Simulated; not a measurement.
Species: Ne2+. Configuration: [He] 2s2 2p4. All-electron calculation, scalar-relativistic Kohn-Sham, LDA (Slater exchange, Perdew-Wang correlation), spin-polarised, spherical densities, finite nucleus; open shells are filled with parallel spins first; Fermi nuclear charge, rms radius 3.0055 fm. Program: a radial shooting solver on a logarithmic mesh with Libxc functionals.

Normalised radial functions P(r) = r R(r), r in bohr:

```
   r/bohr * 1s up, o 2p up (the largest magnitude, 2.26, reaches the edge; | marks zero, & curves that meet)
    0.013 o                *
  0.01465 o                  *
  0.01652 o                    *
  0.01863 o                      *
    0.021 o                        *
  0.02368 o                           *
   0.0267 |o                            *
   0.0301 |o                               *
  0.03367 |o                                  *
  0.03796 |o                                    *
   0.0428 |o                                       *
  0.04826 | o                                         *
  0.05441 | o                                            *
  0.06135 | o                                              *
  0.06917 |  o                                               *
  0.07799 |  o                                                 *
  0.08794 |   o                                                 *
  0.09915 |    o                                                 *
   0.1118 |     o                                                *
    0.125 |      o                                              *
    0.141 |       o                                           *
    0.159 |         o                                       *
   0.1792 |          o                                  *
   0.2021 |            o                            *
   0.2278 |              o                     *
   0.2569 |                o              *
   0.2896 |                  o      *
   0.3266 |                    &
   0.3682 |               *      o
   0.4118 |           *           o
   0.4643 |        *               o
   0.5236 |     *                   o
   0.5903 |   *                     o
   0.6656 | *                       o
   0.7504 |*                       o
   0.8461 |*                     o
    0.954 *                    o
    1.076 *                 o
    1.213 *               o
    1.367 *            o
    1.529 *         o
    1.724 *       o
    1.944 *     o
    2.192 *   o
    2.472 * o
    2.787 *o
    3.142 *o
    3.543 &
    3.994 &
    4.504 &
    5.037 &
     5.68 &
    6.404 &
     7.22 &
    8.141 &
    9.179 &
```

1s up: eigenvalue -877.05 eV, 0 radial nodes, <r> = 0.159 bohr, 90 % of the charge inside 0.284 bohr. 2p up: eigenvalue -56.883 eV, 0 radial nodes, <r> = 0.801 bohr, 90 % of the charge inside 1.35 bohr.

Time and hardware: the calculation behind this needed 0.12 s (wall time) on one thread of Intel Xeon Platinum 8259CL. The host was shared with other jobs.
